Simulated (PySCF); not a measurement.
The PySCF input:
```python
from pyscf import gto, scf, mcscf
import numpy

mol = gto.Mole()
mol.atom = '''
    Si   -2.716933    0.299223   -0.613722
    O    -1.113993    0.328040   -0.271879
    Si    0.405388   -0.019343    0.089078
    Cl    1.130772   -1.235150   -1.329550
    Cl    1.400533    1.716629    0.131950
    Cl    0.440665   -0.918805    1.879776
    H    -3.360064   -0.290290    0.556186
    H    -2.850932   -0.523676   -1.811515
    H    -3.038933    1.705864   -0.821616
'''
mol.basis = 'sto-3g'
mol.charge = 0
mol.spin = 0
mol.verbose = 4
mol.build()

mf = scf.RHF(mol)
mf.kernel()
mc = mcscf.CASSCF(mf, 2, 2)
mc.fix_spin_(ss=0.0)
mc = mc.state_average_([0.5, 0.5])
mc.kernel()
```

### Question
Estimate the SCF-reference Mulliken (on the basis functions themselves) charges in atom order that PySCF with SA2-CASSCF(2,2)/STO-3G returns for this input.

### Answer
Si1 0.89, O2 -0.66, Si3 1.25, Cl4 -0.35, Cl5 -0.34, Cl6 -0.35, H7 -0.15, H8 -0.15, H9 -0.15

### Question
Give the SCF-reference HOMO energy at the level SA2-CASSCF(2,2)/STO-3G.

### Answer
-10.05 eV

### Question
Predict the nuclear repulsion energy from SA2-CASSCF(2,2)/STO-3G.

### Answer
639.1181 Eh
